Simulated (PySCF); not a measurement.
The PySCF input:
```python
from pyscf import gto, scf, cc

mol = gto.Mole()
mol.atom = '''
    O     1.202222    0.357989    0.020415
    C    -0.023925    0.670557   -0.012722
    C    -0.969557   -0.665232   -0.009621
    H    -0.422319   -1.620473    0.019993
    H    -1.637080   -0.621627    0.859365
    H    -1.597490   -0.653758   -0.908618
'''
mol.basis = 'cc-pvdz'
mol.charge = -1
mol.spin = 0
mol.verbose = 4
mol.max_memory = 1800
mol.build()

mf = scf.RHF(mol)
mf.kernel()

mycc = cc.CCSD(mf, frozen=3)
mycc.kernel()
print('E(CCSD) = %.10f' % mycc.e_tot)
```

Q: Give the nuclear repulsion energy at the level CCSD/cc-pVDZ in PySCF.

A: 60.4173 Eh

Q: Predict the number of basis functions from CCSD/cc-pVDZ.

A: 57

Q: What is the computed total energy (CCSD/cc-pVDZ)?

A: -152.7401 Eh

Q: Estimate the SCF-reference HOMO-LUMO gap that CCSD/cc-pVDZ returns for this input.

A: 11.25 eV. The LUMO of this anion is unbound, and cc-pVDZ has no diffuse functions, so the gap reflects the basis set and isn't a property of the anion.

Q: Estimate the T1 diagnostic that CCSD/cc-pVDZ returns for this input.

A: 0.020

Q: Estimate the SCF-reference HOMO energy that CCSD/cc-pVDZ returns for this input.

A: -0.80 eV
